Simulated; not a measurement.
Consider the formal exchange of groups at the Si–C bond: `N=[C]([AlH2])[SiH3]` + `N#COCF` → `N#COC(F)[SiH3]` + `N=[CH][AlH2]`.

Calculated with an electronic-structure code (gas phase, PBE0-D4/def2-TZVP geometries, no zero-point term in ΔE). CCSD(T)/CBS is the MP2 limit (def2-TZVPP, def2-QZVPP) plus CCSD(T) − MP2 in def2-TZVPP, frozen cores. This one scheme is used for every species. Functionals use def2-TZVPP. B3LYP here is the variant with VWN-RPA as its local correlation; programs differ in this. One conformer a species, not always the lowest.

```
             level  ΔE (kcal/mol)  difference from CCSD(T)/CBS
            PBE-D4            5.4                          0.9
         r2SCAN-D4            4.9                          0.4
           PBE0-D4            5.3                          0.8
          B3LYP-D4            4.5                          0.0
           ωB97X-V            3.8                         -0.7
           ωB97M-V            4.0                         -0.5
            B2PLYP            4.4                         -0.1
               PBE            5.1                          0.6
            r2SCAN            4.8                          0.3
              PBE0            5.0                          0.5
             B3LYP            4.0                         -0.5
     HF/def2-TZVPP            3.7                         -0.8
    MP2/def2-TZVPP            5.4                          0.9
SCS-MP2/def2-TZVPP            4.7                          0.2
   CCSD/def2-TZVPP            4.3                         -0.2
CCSD(T)/def2-TZVPP            4.7                          0.2
     HF/def2-QZVPP            3.7                         -0.8
    MP2/def2-QZVPP            5.3                          0.8
SCS-MP2/def2-QZVPP            4.7                          0.2
      HF/CBS(def2)            3.7                         -0.8
     MP2/CBS(def2)            5.1                          0.6
    CCSD/CBS(def2)            4.1                         -0.4
       CCSD(T)/CBS            4.5                            0
```

Largest T1 diagnostic among the species: 0.014.

In def2-TZVPP, CCSD(T) changes the Hartree–Fock value by +1.1 kcal/mol (the triples alone add +0.4 kcal/mol) and MP2 changes it by +1.7 kcal/mol.

CCSD(T)/CBS has its own doubt, a few kJ/mol and more with outer-core shells, so smaller differences from it don't rank the levels.

Wall times of runs on species here (7 to 10 atoms): PBE-D4/def2-TZVPP single point (4 runs), 1.4 to 3 s each on 2 to 4 threads; r2SCAN-D4/def2-TZVPP single point (4 runs), 2.6 to 6 s each on 2 to 4 threads; wB97X-V/def2-TZVPP single point (4 runs), 4.3 to 10 s each on 2 to 4 threads; CCSD(T)/def2-QZVPP single point, 21 s on one NVIDIA H100 GPU, with 2 threads; PBE0-D4/def2-TZVP relaxation (4 runs), 10 to 48 s each on 2 to 4 threads; PBE0-D4/def2-TZVP vibrational analysis (2 runs), 42 s to 2.3 min each on 2 threads. They ran on various AMD EPYC and Arm Neoverse processors. The hosts and some GPUs were shared, so the times are rough. The program was a development build.
